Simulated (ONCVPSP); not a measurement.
## Pseudopotential generation for Mg (Z = 12): ONCV, PBE, scalar-relativistic.

Input for ONCVPSP 4.0.1:

```
# ATOM AND REFERENCE CONFIGURATION
# atsym  z   nc   nv     iexc    psfile
  Mg 12.00    3    1        4      upf
#
#   n    l    f
    1    0    2.00
    2    0    2.00
    2    1    6.00
    3    0    1.00
#
# PSEUDOPOTENTIAL AND OPTIMIZATION
# lmax
    1
#
#   l,   rc,      ep,       ncon, nbas, qcut
    0    2.45    0.00    3    6    2.50
    1    2.65    0.29    4    7    2.50
#
# LOCAL POTENTIAL
# lloc, lpopt,  rc(5),   dvloc0
    4    5    1.80    6.00
#
# VANDERBILT-KLEINMAN-BYLANDER PROJECTORs
# l, nproj, debl
    0    3    3.50
    1    3    1.80
#
# MODEL CORE CHARGE
# icmod, fcfact, rcfact
    1    0.70    0.00
#
# LOG DERIVATIVE ANALYSIS
# epsh1, epsh2, depsh
   -2.00    5.00    0.02
#
# OUTPUT GRID
# rlmax, drl
    6.00    0.01
#
# TEST CONFIGURATIONS
# ncnf
    4
# nvcnf
#   n    l    f
    1
    3    0    2.00
#
    1
    3    0    1.50
#
    2
    3    0    1.00
    3    1    1.00
#
    2
    3    0    0.00
    3    1    1.00
#
```

Command:

```bash
oncvpsp.x < Mg.dat > Mg.out
```

The program printed (shortened: citation, most of the input echo, consistency checks and plot data are left out):

```
ONCVPSP  (Optimized Norm-Conservinng Vanderbilt PSeudopotential)
scalar-relativistic version 4.0.1

#   n    l    f        energy (Ha)
    1    0    2.00    -4.6630137E+01
    2    0    2.00    -3.2675675E+00
    2    1    6.00    -2.0460556E+00
    3    0    1.00    -4.1813532E-01

Reference configufation results
  iterations    26
  all-electron total energy (Ha)   -1.99987287D+02

Begin loop to  construct optimized pseudo wave functions
and semi-local pseudopoentials for all angular momenta

   Wellstate for l =  0  n =  6
     eigenvalue =   3.0819
     asymptotic potential =   3.5819
     half-point radius =  4.2426

   Wellstate for l =  0  n =  8
     eigenvalue =   6.5819
     asymptotic potential =   7.0819
     half-point radius =  4.3578

Calculating optimized projector #   1

 for l=   0

    Fraction of norm inside rc  0.416010
    Optimizing pswf for qcut=   2.49 a_B^-1,  ecut=   3.11 Ha
    Residual kinetic energy error=  1.19D-03 Ha

    Energy error per electron        Cutoff
         Ha          eV             Ha
         0.01000     0.27211        1.62
         0.00100     0.02721        3.43
         0.00010     0.00272       13.38
         0.00001     0.00027       23.65

Calculating optimized projector #   2

 for l=   0

    Fraction of norm inside rc  0.151472
    Optimizing pswf for qcut=   2.49 a_B^-1,  ecut=   3.11 Ha
    Residual kinetic energy error=  1.63D-01 Ha

    Energy error per electron        Cutoff
         Ha          eV             Ha
         0.01000     0.27211       12.34
         0.00100     0.02721       22.41
         0.00010     0.00272       40.68
         0.00001     0.00027       81.60

Calculating optimized projector #   3

 for l=   0

    Fraction of norm inside rc  0.092542
    Optimizing pswf for qcut=   2.49 a_B^-1,  ecut=   3.11 Ha
    Residual kinetic energy error=  1.12D+00 Ha

    Energy error per electron        Cutoff
         Ha          eV             Ha
         0.01000     0.27211       13.56
         0.00100     0.02721       21.42
         0.00010     0.00272       29.63
         0.00001     0.00027       75.02

WARNING wellstate: moderately localized bound state found for n= 3 l=  1
WARNING scattering state with energy  0.05000000
WARNING will be used for the first projector

   Wellstate for l =  1  n =  4
     eigenvalue =   0.0500
     asymptotic potential =   0.5500
     half-point radius =  8.7722

   Wellstate for l =  1  n =  5
     eigenvalue =   1.8500
     asymptotic potential =   2.3500
     half-point radius =  4.1982

   Wellstate for l =  1  n =  7
     eigenvalue =   3.6500
     asymptotic potential =   4.1500
     half-point radius =  4.9754

Calculating optimized projector #   1

 for l=   1

    Fraction of norm inside rc  0.182648
    Optimizing pswf for qcut=   2.50 a_B^-1,  ecut=   3.12 Ha
    Residual kinetic energy error=  1.68D-04 Ha

    Energy error per electron        Cutoff
         Ha          eV             Ha
         0.01000     0.27211        1.16
         0.00100     0.02721        1.71
         0.00010     0.00272        4.01
         0.00001     0.00027       17.07

Calculating optimized projector #   2

 for l=   1

    Fraction of norm inside rc  0.210321
    Optimizing pswf for qcut=   2.50 a_B^-1,  ecut=   3.12 Ha
    Residual kinetic energy error=  5.39D-02 Ha

    Energy error per electron        Cutoff
         Ha          eV             Ha
         0.01000     0.27211        4.64
         0.00100     0.02721        7.39
         0.00010     0.00272       18.25
         0.00001     0.00027       25.25

Calculating optimized projector #   3

 for l=   1

    Fraction of norm inside rc  0.138398
    Optimizing pswf for qcut=   2.50 a_B^-1,  ecut=   3.12 Ha
    Residual kinetic energy error=  8.56D-01 Ha

    Energy error per electron        Cutoff
         Ha          eV             Ha
         0.01000     0.27211        6.71
         0.00100     0.02721       10.47
         0.00010     0.00272       32.76
         0.00001     0.00027       39.56

Construct Vanderbilt / Kleinmman-Bylander projectors

B matrix Hermiticity error, ll=   0
   1   2    5.2253E-05
   1   3    4.4191E-05
   2   3   -1.1497E-04

  Orthonormal projector coefficients  5.7527E+00  2.5083E+00 -1.7203E+00

B matrix Hermiticity error, ll=   1
   1   2    3.2974E-05
   1   3    1.7073E-05
   2   3   -6.9733E-05

  Orthonormal projector coefficients -2.8123E+00  1.4232E+00  3.5860E-01

Model core correction analysis
  based on d2Exc/dn_idn_j

d2excae - all-electron derivatives

   -2.069847D-02

d2excps - pseudofunction derivatives with no core correction

   -3.634320D-02

rms 2nd derivative error    1.564474E-02

Polynomial model core charge

d2excps - pseudofunction derivatives with core correction

   -2.253870D-02

rms 2nd derivative error    1.840234E-03

Pseudoatom total energy   -0.552045

Diagnostic tests using Vanderbilt-Kleinman-Bylander pseudopotentials
  1 or more projectors used as specified by nproj input data

   l    rcore       rmatch      e in        delta e   norm test  slope test

   0   2.4529086   2.5273842  -0.4181353   0.0000201   1.0000333   1.0006507
   0   2.4529086   2.5273842   3.0818647   0.0003901   1.0001480   1.0001480
   0   2.4529086   2.5273842   6.5818647  -0.0003011   1.0001820   1.0001820

   1   2.6512770   2.7317755   0.0500000   0.0000008   1.0000451   1.0000451
   1   2.6512770   2.7317755   1.8500000   0.0000212   1.0000984   1.0000984
   1   2.6512770   2.7317755   3.6500000   0.0000067   1.0001749   1.0001749

 Testing for bound ghosts
   n   l    E NL Schr. Eq   E Basis Diag.   E Cutoff

   1   0       -0.418115       -0.416652     31.04

   2   1       -0.259099       -0.254915     43.13

 Testing for highly-localized positive-energy ghosts
       l    <radius>/rc     E Basis Diag.   E Cutoff

Test configuration 0

   n   l     f        eae           eps        diff
   1   0  2.0000  -46.63013699
   2   0  2.0000   -3.26756754
   2   1  6.0000   -2.04605563
   3   0  1.0000   -0.41813532   -0.41811518    2.01D-05

    Total energies and differences
      AE_ref= -1.99987287D+02  AE_tst= -1.99987287D+02  dif=  0.00D+00
      PS_ref= -5.52045371D-01  PS_tst= -5.52045371D-01  dif=  7.55D-15
      PSP excitation error= -7.55D-15

Test configuration 1

   n   l     f        eae           eps        diff
   1   0  2.0000  -46.29130288
   2   0  2.0000   -2.93426666
   2   1  6.0000   -1.71302518
   3   0  2.0000   -0.17292380   -0.17285467    6.91D-05

    Total energies and differences
      AE_ref= -1.99987287D+02  AE_tst= -2.00279817D+02  dif= -2.93D-01
      PS_ref= -5.52045371D-01  PS_tst= -8.44549044D-01  dif= -2.93D-01
      PSP excitation error= -2.61D-05

Test configuration 2

   n   l     f        eae           eps        diff
   1   0  2.0000  -46.45005748
   2   0  2.0000   -3.09087706
   2   1  6.0000   -1.86953323
   3   0  1.5000   -0.29104377   -0.29101453    2.92D-05

    Total energies and differences
      AE_ref= -1.99987287D+02  AE_tst= -2.00164272D+02  dif= -1.77D-01
      PS_ref= -5.52045371D-01  PS_tst= -7.29028089D-01  dif= -1.77D-01
      PSP excitation error= -2.68D-06

Test configuration 3

   n   l     f        eae           eps        diff
   1   0  2.0000  -46.36912626
   2   0  2.0000   -3.01051320
   2   1  6.0000   -1.78881336
   3   0  1.0000   -0.20841368   -0.20850553   -9.18D-05
   3   1  1.0000   -0.07609841   -0.07615233   -5.39D-05

    Total energies and differences
      AE_ref= -1.99987287D+02  AE_tst= -2.00151513D+02  dif= -1.64D-01
      PS_ref= -5.52045371D-01  PS_tst= -7.16376187D-01  dif= -1.64D-01
      PSP excitation error=  1.05D-04

Test configuration 4

   n   l     f        eae           eps        diff
   1   0  2.0000  -46.69817191
   2   0  2.0000   -3.33455652
   2   1  6.0000   -2.11235916
   3   1  1.0000   -0.28692889   -0.28688150    4.74D-05

    Total energies and differences
      AE_ref= -1.99987287D+02  AE_tst= -1.99826784D+02  dif=  1.61D-01
      PS_ref= -5.52045371D-01  PS_tst= -3.91386338D-01  dif=  1.61D-01
      PSP excitation error= -1.56D-04
```

The run took about 6.5 s on one core of a shared server CPU.
